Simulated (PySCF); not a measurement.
Job file and geometry (Å, from GFN2-xTB) of an NMR shielding run on `C[Se]CCS[SiH3]`, C₃H₁₀SSeSi, GIAO PBE0/pcSseg-1 NMR shielding, non-relativistic, gas phase in PySCF; density fitting, a coarse starting grid and PySCF grid level 2 are the driver's defaults:

```
$ OMP_NUM_THREADS=1 python probes_run.py task.json out

{"job": {"kind": "nmr", "xc": "PBE0", "basis": "pcSseg-1"}, "charge": 0, "multiplicity": 1}
C      2.618326     0.274208     0.880729
Se     1.390276     1.313063    -0.220189
C      0.313512    -0.174507    -0.939115
C     -0.241028    -1.112098     0.111484
S     -1.067168    -0.276535     1.510915
Si    -2.666245     0.761528     0.533377
H      3.042830    -0.529145     0.283235
H      3.404034     0.949112     1.208841
H      2.081382    -0.115975     1.741633
H     -0.488530     0.307832    -1.501530
H      0.946508    -0.732416    -1.635342
H     -0.959833    -1.797351    -0.341275
H      0.556192    -1.696708     0.569688
H     -3.542721     1.116894     1.632294
H     -2.139792     1.918674    -0.180989
H     -3.255342    -0.197632    -0.397684
```

**Question.** Write the output of this run.

**Answer.** 
```
coarse grid: 60320 points
cycle   1  E = -3208.5507306848  dE = -7.079e-01  |g| = 7.048e-01  |ddm| = 3.683e+00
cycle   2  E = -3208.5565261091  dE = -5.795e-03  |g| = 4.601e-01  |ddm| = 7.683e-01
cycle   3  E = -3208.5805328528  dE = -2.401e-02  |g| = 1.316e-01  |ddm| = 5.076e-01
cycle   4  E = -3208.5843951692  dE = -3.862e-03  |g| = 3.038e-02  |ddm| = 1.743e-01
cycle   5  E = -3208.5846542845  dE = -2.591e-04  |g| = 6.834e-03  |ddm| = 3.723e-02
cycle   6  E = -3208.5846657047  dE = -1.142e-05  |g| = 1.283e-03  |ddm| = 8.944e-03
cycle   7  E = -3208.5846661035  dE = -3.988e-07  |g| = 4.625e-04  |ddm| = 1.878e-03
final grid: 124096 points
cycle   8  E = -3208.5846448228  dE = -6.847e-08  |g| = 7.087e-04  |ddm| = 2.501e-03
cycle   9  E = -3208.5846446488  dE =  1.739e-07  |g| = 1.078e-03  |ddm| = 1.777e-03
cycle  10  E = -3208.5846449510  dE = -3.022e-07  |g| = 5.828e-05  |ddm| = 1.088e-03
cycle  11  E = -3208.5846449519  dE = -8.276e-10  |g| = 1.020e-05  |ddm| = 6.237e-05
converged SCF energy = -3208.5846449519

GIAO shielding tensors (ppm)
atom      isotropic    diamagn.    paramagn.     s11        s22        s33       span
  0 C      175.438     248.825     -73.387    162.515    173.805    189.995     27.480
  1 Se    1698.552    2998.885   -1300.333   1435.020   1484.725   2175.911    740.891
  2 C      150.325     249.101     -98.776    124.338    157.062    169.574     45.236
  3 C      152.960     250.841     -97.881    124.320    158.767    175.792     51.472
  4 S      685.801    1058.058    -372.257    564.336    606.887    886.179    321.843
  5 Si     405.743     879.746    -474.003    359.373    399.692    458.163     98.789
  6 H       30.055      29.840       0.215     24.339     26.765     39.060     14.721
  7 H       30.033      28.402       1.631     24.070     26.164     39.866     15.796
  8 H       29.424      30.662      -1.238     22.069     29.719     36.484     14.415
  9 H       29.587      32.016      -2.429     24.281     28.021     36.458     12.177
 10 H       28.546      30.947      -2.401     20.841     27.978     36.819     15.979
 11 H       28.789      31.279      -2.491     21.882     27.796     36.687     14.805
 12 H       29.079      32.155      -3.076     23.948     27.744     35.546     11.598
 13 H       27.256      28.639      -1.383     23.442     24.483     33.843     10.401
 14 H       27.155      29.659      -2.504     22.130     27.244     32.092      9.962
 15 H       27.289      29.334      -2.046     23.626     24.864     33.377      9.751
```

Relativistic effects, spin–orbit coupling among them, are left out; they matter for Se and for the light atoms bonded to it.

Size and cost of the density-fitted run: 190 basis functions, 47 s wall time on 1 thread of an Intel Xeon Platinum 8259CL, shared host; peak memory 0.87 GiB.
